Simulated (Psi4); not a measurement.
Psi4 was given this input:
```
memory 2 GB

molecule {
0 2
  C     0.53087384    1.10068779    0.00731500
  C    -0.90108686    0.99595056    0.39166468
  C    -1.06898715   -0.52728953    0.22356600
  Si    0.76763734   -0.70854720   -0.31392217
  H     1.08893990    2.02274862   -0.01814969
  H    -1.55955984    1.58171639   -0.25961514
  H    -1.09359648    1.34586690    1.41214118
  H    -1.34881192   -1.02444038    1.14879885
  H    -1.81473595   -0.78861080   -0.52281634
  H     1.62667058   -1.47814220    0.59287010
  H     0.98937203   -1.15557062   -1.69359263
}

set basis sto-3g
set reference uks

energy('cam-b3lyp')
print_variables()
```

### Question
What is the computed <S^2> (CAM-B3LYP/STO-3G (Psi4))?

### Answer
0.755

### Question
Give the dipole moment at the level CAM-B3LYP/STO-3G.

### Answer
0.52 D

### Question
Predict the total energy from CAM-B3LYP/STO-3G.

### Answer
-403.078449 Ha

These values belong to the state on which the SCF converged, which isn't shown to be the lowest.
